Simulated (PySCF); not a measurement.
Dipole moment (D) of eight compounds of closed-shell metals: PBE beside ωB97X, computed with PySCF for isolated molecules in the bases named; differences from unrounded values. The eight are the first of their class met in an unordered collection, after screening for sound electronic states; none was chosen by its value, except that the dipole had to exceed 0.05 D. Each molecule has one DFT geometry for both levels.

```
molecule                                                                                                                                            basis  ωB97X   PBE  difference
---------------------------------------------------------------------------------------------------------------------------------------------  ----------  -----  ----  ----------
Al(Cl)(vinyl)(OH) (C2H4AlClO), SMILES C=[CH][Al]([OH])[Cl]                                                                                      def2-TZVP   1.01  1.02        0.01
Ga(Cl)2(OH)(OH2) (Cl₂GaH₃O₂), SMILES O.[OH][Ga]([Cl])[Cl] (of its parts, which are bonded in the computed structure), neutral, multiplicity 1   def2-TZVP   3.53  3.49       -0.04
C2H7BeNO, SMILES C[N](C)[Be][OH]                                                                                                                def2-TZVP   1.21  1.13       -0.08
Ga(F)2(OH)(OH2) (F₂GaH₃O₂), SMILES O.[OH][Ga]([F])[F] (of its parts, which are bonded in the computed structure), neutral, multiplicity 1       def2-TZVP   3.85  3.81       -0.04
Ga(Me)2(NH2) (C₂H₈GaN), SMILES [CH3][Ga]([CH3])[NH2]                                                                                            def2-TZVP   0.31  0.44        0.13
Mg(SeH)(GeH3) (GeH4MgSe), SMILES [GeH3][Mg][SeH]                                                                                               def2-TZVPD   0.71  0.63       -0.08
Al(H)(Me)2(OH2) (C2H9AlO), SMILES O.[CH3][AlH][CH3] (of its parts, which are bonded in the computed structure), neutral, multiplicity 1         def2-TZVP   4.24  4.12       -0.11
C2H7AlClN, SMILES C[CH2][Al]([NH2])[Cl]                                                                                                         def2-TZVP   2.46  2.40       -0.07
```

PBE lies below ωB97X in 6 and above it in 2 of the eight; the mean signed difference is -0.04 and the largest 0.13 D.
